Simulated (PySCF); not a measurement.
The vertical singlet excitations below were computed for one of the candidates. Method used: TDDFT CAM-B3LYP/def2-SVPD, vertical, gas phase, core orbitals frozen in the response (PySCF 2.14.0, density-fitted response routines). Geometries: GFN2-xTB, one conformer each.

```csv
state,E (eV),f
S1,3.72,0.0056
S2,3.91,0.0000
S3,4.42,0.0000
S4,4.51,0.0052
S5,5.98,0.0097
S6,6.57,0.132
S7,7.05,0.0047
S8,7.51,0.0004
```

Question: Which candidate is it? All have the formula C5H7N3.
A. `CCc1cnnnc1`
B. `C1=NN(C2CC2)N=C1`
C. `C=CC1=CN=NN1C`
D. `C=CC1=NNN=C1C`

Answer: A. Its S1, at 3.72 eV, is the lowest among the candidates; the nearest of the others has S1 at 5.22 eV. S1 is HOMO→LUMO (97%). Löwdin shares by element: HOMO nitrogen 86%, carbon 5% or more; LUMO nitrogen 50%, carbon 22% or more (atoms not listed hold the other 28%). At the same level the other candidates give, for their lowest levels:
- `C=Cc1cnnn1C`: 5.22 eV (f 0.367); 5.41 eV (f 0.002); 6.30 eV (f 0.041); 6.48 eV (f 0.010); 6.57 eV (f 0.004); T1 3.24 eV; HOMO -8.11, LUMO -0.26 eV
- `C=Cc1n[nH]nc1C`: 5.40 eV (f 0.318); 6.14 eV (f 0.001); 6.40 eV (f 0.054); 6.79 eV (f 0.013); 6.96 eV (f 0.007); T1 3.40 eV; HOMO -8.03, LUMO 0.13 eV
- `c1cnn(C2CC2)n1`: 6.31 eV (f 0.284); 6.52 eV (f 0.000); 7.37 eV (f 0.010); 7.44 eV (f 0.012); 7.46 eV (f 0.014); T1 4.78 eV; HOMO -8.51, LUMO 0.99 eV

Conformer computed: `[CH3:1][CH2:2][c:3]1[cH:4][n:5][n:6][n:7][cH:8]1`: C1–C2–C3–C4 -89°.
Triplets come from the Tamm–Dancoff approximation.

Run times: 4 timed runs behind this (TDDFT CAM-B3LYP/def2-SVPD; inputs of 15 atoms) took 36 s to 2.2 min of wall time each, on one thread (processor not recorded).
